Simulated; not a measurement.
Input:

Input:
```yaml
crystal:
  periodic: [false, false, false]
  atoms:
    - {symbol: Zn, position_ang: [-0.35261563, -0.22042882, -0.28313080]}
    - {symbol: C, position_ang: [1.09707615, 0.68580963, 0.88089131]}
    - {symbol: H, position_ang: [1.62254981, -0.09468543, 1.42965800]}
    - {symbol: H, position_ang: [0.59808928, 1.37333936, 1.56262069]}
    - {symbol: H, position_ang: [1.77537304, 1.21935279, 0.21629743]}
basis:
  gaussian:
    orbitals: 6-31G*
hamiltonian:
  xc: {name: PBE0}
magnetization: {spin_polarized: true, initial_magnetization: 1}
```

**Question.** Which total energy does the run end on?

**Answer.** -1818.61995 Eh (PBE0/6-31G*).
